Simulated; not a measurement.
Reactions of `[CH3][AlH][C]#N`.

Isolated molecules relaxed with PBE0-D4/def2-TZVP; ΔE leaves out vibrations. CCSD(T)/CBS adds triple-zeta CCSD(T) − MP2 to the extrapolated MP2 energy (def2 sets, frozen cores). This one scheme is used for every species. Elements past krypton have def2 core potentials. For Cd, Ge, I outer-core shells are correlated without core-valence functions, which leaves a few kJ/mol of doubt a bond. Scalar relativity is left out up to krypton. One conformer a species, not always the lowest.

(1) Order these by ΔE at CCSD(T)/CBS, lowest first. (Best estimate.)
A. `[CH3][AlH][C]#N` + `FB(F)I` → `[CH3][AlH][I]` + `N#CB(F)F`
B. `[CH3][AlH][C]#N` + `C#CO` → `C#C[O][AlH][CH3]` + `C#N`
C. `[CH3][AlH][C]#N` + `[OH][Cd][SH]` → `N#[C][AlH][OH]` + `[CH3][Cd][SH]`
D. `[CH3][AlH][C]#N` + `C#CC=O` → `C#[C][AlH][CH3]` + `N#CC=O`
E. `[CH3][AlH][C]#N` + `[CH3][GeH]([Cl])[Cl]` → `N#[C][AlH][Cl]` + `[CH3][GeH]([CH3])[Cl]`

Largest T1 diagnostic: 0.016, for `C#CC=O`.

Results:

(1) C (-27.2 kcal/mol), B (-20.4 kcal/mol), E (-18.1 kcal/mol), A (-16.2 kcal/mol), D (+6.7 kcal/mol).

Wall times of runs on species here (3 to 11 atoms): PBE0-D4/def2-TZVP relaxation (16 runs), 1.3 s to 1.8 min each; PBE0-D4/def2-TZVP vibrational analysis (16 runs), 3.6 s to 3.7 min each. They ran on 2 to 4 threads of various AMD EPYC, Arm Neoverse and Intel Xeon processors (where recorded). Some hosts were shared, and the program was a development build.
